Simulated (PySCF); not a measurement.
Checking a proposed structure

A compound C5H14N2Si gives the data below (simulated from a calculation) and was assigned the structure `CC/C(C)=N\N(C)[SiH3]`.

13C{1H} NMR (computed): δ 48.8 (CH2), 38.8 (CH3, 2C), 35.9 (CH3), 18.0 (CH2).

1H NMR (600 MHz, computed): δ 5.24 (m, 1H), 3.16 (m, 1H), 2.94 (m, 1H), 2.72 (s, 6H), 2.62 (s, 3H), 1.47 (m, 1H), 1.13 (m, 1H).

Computational details: GFN2-xTB geometry, PBE0/pcSseg-1 with gauge-including orbitals, in PySCF (one computed conformer, in vacuum, non-relativistic Hamiltonian, equivalent nuclei averaged).

References, each an isolated molecule treated in the same way: 1H and 13C vs TMS.

Problem. Compare with the shifts computed for the proposed structure, pairing carbons in order of shift.

Solution. Mapped SMILES: `[CH3:1][CH2:2]/[C:3]([CH3:4])=[N:5]\[N:6]([CH3:7])[SiH3:8]` (H(Xn): hydrogen on atom n).

```json
{"atom": "C3", "computed for proposal": "141.7", "given list": "48.8", "difference": "+92.9"}
{"atom": "C7", "computed for proposal": "52.2", "given list": "38.8", "difference": "+13.4"}
{"atom": "C4", "computed for proposal": "29.5", "given list": "38.8", "difference": "-9.3"}
{"atom": "C2", "computed for proposal": "27.9", "given list": "35.9", "difference": "-8.0"}
{"atom": "C1", "computed for proposal": "16.0", "given list": "18.0", "difference": "-2.0"}
```

The rms difference is 42.3 ppm and the largest +92.9 ppm at C3 (C=N carbon). The proposal also would give 5 carbon signals, not 4. The carbon types in order of shift don't match either: C, CH3, CH3, CH2, CH3 for the proposal against CH2, CH3, CH3, CH3, CH2 in the data. The proposal doesn't fit.

Problem. Which isomer fits?

Solution. `CN(C)[Si@H]1CCN1C`.

1. Carbon types of the structure: 2 × CH2, 3 × CH3, leaving 1 H on heteroatoms.
2. δC 48.8: sp3 CH2 bonded to N; the inductive effect lowers its shielding.
3. δC 38.8, 35.9: methyl carbon bonded to N; the inductive effect lowers its shielding.
4. δH 3.16, 2.94: hydrogen on an sp3 CH2 bonded to N; its carbon carries N, hence the downfield position.
5. δH 2.72, 2.62: hydrogen on a methyl carbon bonded to N; its carbon carries N, an electronegative neighbour.

The data come from this structure; uniqueness wasn't tested.

Shifts are as computed. Against solution values, carbons near 30 ppm lie about +3 ppm off and those near 130 ppm about +5 ppm. Of 1309 compounds with measured shifts, 239 miss one by over three times the rms of a fit or turn the order of signals round; such compounds aren't used in these exercises. No couplings were computed; multiplicities are counted from neighbouring protons, with m where these are inequivalent, close in shift, in a saturated or five-membered ring or joined by F or P, and br s for small geminal =CH2 splittings.

Time and hardware: of two timed runs behind this (PBE0/pcSseg-1 NMR shielding; inputs of 22 atoms), the shorter took 42 s of wall time and the longer 95 s, on one thread of Arm Neoverse N1 or Arm Neoverse V1. The hosts were shared with other jobs, which can slow a run.
